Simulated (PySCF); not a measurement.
Polarisability and C₆ of Ra⁶⁰⁺ (radium, charge +60)

[Ar] 3d10, closed-shell 1S. Computed with PySCF 2.14 in an uncontracted even-tempered set (16 s from 17 bohr⁻², ratio 2.5; 10 p from 22 bohr⁻², ratio 2.5; 7 d from 22 bohr⁻², ratio 2.5; 4 f from 89 bohr⁻², ratio 2.7; 3 g from 130 bohr⁻², ratio 2.7), with the non-relativistic Hamiltonian (point nucleus). Coupled (time-dependent) response in atomic units; α is the mean over directions.

```tsv
method	mean α (bohr³)	C₆ (like pair)	S(−4)
UHF	0.0006739	6.106e-05	2.403e-08
PBE0	0.0006773	6.140e-05	2.440e-08
```

S(−4) is the Cauchy moment in α(ω) = α(0) + S(−4) ω² + …

α(iu) at UHF:

| u (hartree) | α(iu) (bohr³) |
| --- | --- |
| 0 | 0.0006739 |
| 20.0 | 0.0006645 |
| 40.0 | 0.0006380 |
| 80.0 | 0.0005531 |
| 120 | 0.0004571 |
| 160 | 0.0003711 |
| 200 | 0.0003010 |
| 300 | 0.0001849 |
| 400 | 0.0001218 |
| 600 | 6.294e-05 |
| 1000 | 2.546e-05 |

For an ion, C₆ is the dispersion term alone; charge-induced terms of lower order in 1/R come first.

A non-relativistic calculation at this Z misses sizeable relativistic shifts. Spin-orbit coupling, which splits the p, d and f shells strongly at this Z, is absent.
